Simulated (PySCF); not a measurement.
## Level dependence for SMILES C1=C(N(C)C)C=CC([Se]C)=C1, C9H13NSe

Geometry:
| atom | x (Å) | y (Å) | z (Å) |
| --- | --- | --- | --- |
| C1 | 4.568 | 0.032 | 0.030 |
| Se2 | 3.553 | -1.607 | -0.292 |
| C3 | 1.754 | -0.926 | -0.290 |
| C4 | 0.719 | -1.834 | -0.104 |
| C5 | -0.593 | -1.415 | -0.094 |
| C6 | -0.921 | -0.061 | -0.262 |
| N7 | -2.227 | 0.359 | -0.244 |
| C8 | -2.574 | 1.714 | -0.585 |
| C9 | -3.262 | -0.495 | 0.284 |
| C10 | 0.136 | 0.838 | -0.461 |
| C11 | 1.448 | 0.411 | -0.482 |
| H12 | 4.121 | 0.569 | 0.862 |
| H13 | 4.585 | 0.645 | -0.869 |
| H14 | 5.579 | -0.275 | 0.283 |
| H15 | 0.951 | -2.882 | 0.030 |
| H16 | -1.368 | -2.153 | 0.036 |
| H17 | -2.310 | 2.425 | 0.208 |
| H18 | -3.646 | 1.777 | -0.758 |
| H19 | -2.069 | 2.015 | -1.505 |
| H20 | -3.575 | -1.251 | -0.446 |
| H21 | -2.921 | -1.004 | 1.188 |
| H22 | -4.130 | 0.107 | 0.545 |
| H23 | -0.058 | 1.891 | -0.590 |
| H24 | 2.230 | 1.139 | -0.642 |

Two-component X2C with spin–orbit coupling, PySCF, GFN2-xTB geometry. At PBE0/pcSseg-1 (x2c-TZVPall-2c with free s on Se), spin–orbit X2C: σ(Se, atom 2), ppm = 1853; σ(C1), ppm = 179.0; Vzz(Se, atom 2), au = -6.461.

How do these values move with B3LYP; BHandHLYP; KT2; PBE?

## Answers


```csv
level,"σ(Se, atom 2), ppm","σ(C1), ppm","Vzz(Se, atom 2), au",basis functions
B3LYP,1770,173.5,-6.590,300
BHandHLYP,1883,179.3,-6.716,300
KT2,1815,177.2,-6.130,300
PBE,1755,174.0,-6.314,300
```

σ(Se, atom 2), ppm: from 1755 (PBE) to 1883 (BHandHLYP). σ(C1), ppm: from 173.5 (B3LYP) to 179.3 (BHandHLYP). Vzz(Se, atom 2), au: from -6.716 (BHandHLYP) to -6.130 (KT2).

Cost: 5 timed runs behind this (inputs of 24 atoms) took 3.6 to 10 min of wall time each (median 9.1 min), on one thread of Arm Neoverse V1 or Intel Xeon Platinum 8375C. The hosts were shared with other jobs, which can slow a run.
